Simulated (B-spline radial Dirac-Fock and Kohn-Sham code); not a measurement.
**X-ray scattering factor of Nb²⁰⁺**

System: Nb²⁰⁺, 1s2 2s2 2p6 3s2 3p6 3d3.

Model: Dirac-Fock densities. Program: a B-spline atomic structure program. f₀ is the Fourier transform of the spherical electron density, S the Waller-Hartree incoherent function, and s = sin θ/λ.

| s (Å⁻¹) | f₀ | S |
| --- | --- | --- |
| 0 | 21.000 | 0.000 |
| 0.07 | 20.921 | 0.077 |
| 0.08 | 20.897 | 0.101 |
| 0.1 | 20.840 | 0.157 |
| 0.12 | 20.770 | 0.226 |
| 0.15 | 20.642 | 0.350 |
| 0.18 | 20.488 | 0.500 |
| 0.22 | 20.242 | 0.738 |
| 0.27 | 19.874 | 1.090 |
| 0.33 | 19.352 | 1.583 |
| 0.4 | 18.647 | 2.237 |
| 0.49 | 17.623 | 3.166 |
| 0.6 | 16.253 | 4.369 |
| 0.74 | 14.447 | 5.903 |
| 0.9 | 12.469 | 7.537 |
| 1.1 | 10.339 | 9.307 |
| 1.35 | 8.358 | 11.080 |
| 1.65 | 6.858 | 12.689 |
| 2.02 | 5.791 | 14.161 |
| 2.48 | 4.882 | 15.546 |
| 3.03 | 3.902 | 16.810 |
| 3.71 | 2.857 | 17.916 |
| 4.54 | 2.001 | 18.767 |

f₀ starts at the number of electrons, 21, and has fallen to half at s ≈ 1.08 Å⁻¹. The sum of ⟨r²⟩ over the electrons is 2.186 bohr².

Values without a named source are computed, but for edge energies of neutral atoms, which are taken from tables.
